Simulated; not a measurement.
Reactions of CH₆FNSiTe (`N[SiH2]C(F)[TeH]`).

Gas-phase electronic energies from the program, PBE0-D4/def2-TZVP geometries. CBS: MP2 limit from def2 TZ/QZ plus the TZ coupled-cluster correction, frozen cores. This one scheme is used for every species. Functionals use def2-TZVPP. Elements past krypton have def2 core potentials. For Te outer-core shells are correlated without core-valence functions, which leaves a few kJ/mol of doubt a bond. Each species was taken in one conformer, which may not be the lowest.

| reaction | CCSD/CBS(def2) (eV) | B2PLYP (eV) | HF/CBS(def2) (eV) | PBE-D4 (eV) |
| --- | --- | --- | --- | --- |
| `N[SiH2]C(F)[TeH]` + `C=S` → `N[SiH2]C=S` + `FC[TeH]` | -0.05 | -0.09 | -0.16 | -0.07 |
| `N[SiH2]C(F)[TeH]` → `[CH]F` + `N[SiH2][TeH]` | 3.00 | 3.00 | 2.35 | 3.23 |
| `N[SiH2]C(F)[TeH]` + `O=CC(O)F` → `N[SiH2]C(O)F` + `O=CC(F)[TeH]` | 0.21 | 0.15 | 0.24 | 0.09 |
| `N[SiH2]C(F)[TeH]` → `[SiH2]` + `NC(F)[TeH]` | 3.40 | 3.30 | 3.16 | 3.31 |
| `N[SiH2]C(F)[TeH]` → `N[SiH]` + `FC[TeH]` | 1.60 | 1.48 | 1.37 | 1.56 |
| `N[SiH2]C(F)[TeH]` + `BC` → `CB[TeH]` + `N[SiH2]CF` | -1.06 | -1.09 | -1.13 | -1.07 |
| `N[SiH2]C(F)[TeH]` + `O=C(O)O` → `O=C(O)[TeH]` + `N[SiH2]C(O)F` | 0.53 | 0.40 | 0.63 | 0.35 |
| `N[SiH2]C(F)[TeH]` + `BSC` → `CSB[TeH]` + `N[SiH2]CF` | -0.84 | -0.85 | -0.93 | -0.81 |
| `N[SiH2]C(F)[TeH]` + H₂O → `N[SiH2]C(O)F` + H₂Te | 0.29 | 0.14 | -0.01 | 0.18 |
| `N[SiH2]C(F)[TeH]` + `N[SiH2]S` → `N[SiH2]S[SiH2]N` + `FC[TeH]` | -0.82 | -0.84 | -0.86 | -0.86 |

(1) Give the CCSD(T)/CBS values in the same order. (Best estimate.)

Largest T1 diagnostic: 0.018, for `[CH]F`.

Answers

(1) The calculation gave: -0.04, 3.06, 0.20, 3.44, 1.63, -1.05, 0.49, -0.81, 0.33, -0.83 eV.

Wall times of runs on species here (3 to 13 atoms): PBE0-D4/def2-TZVPP single point (23 runs), 0.2 to 7 s each on 2 to 4 threads, plus one NVIDIA H100 GPU for one of the runs; PBE0-D4/def2-TZVP vibrational analysis (20 runs), 0.8 s to 2.4 min each on 2 to 4 threads. They ran on various AMD EPYC, Arm Neoverse and Intel Xeon processors (where recorded). Some hosts and some GPUs were shared, so the times are rough. The program was a development build.
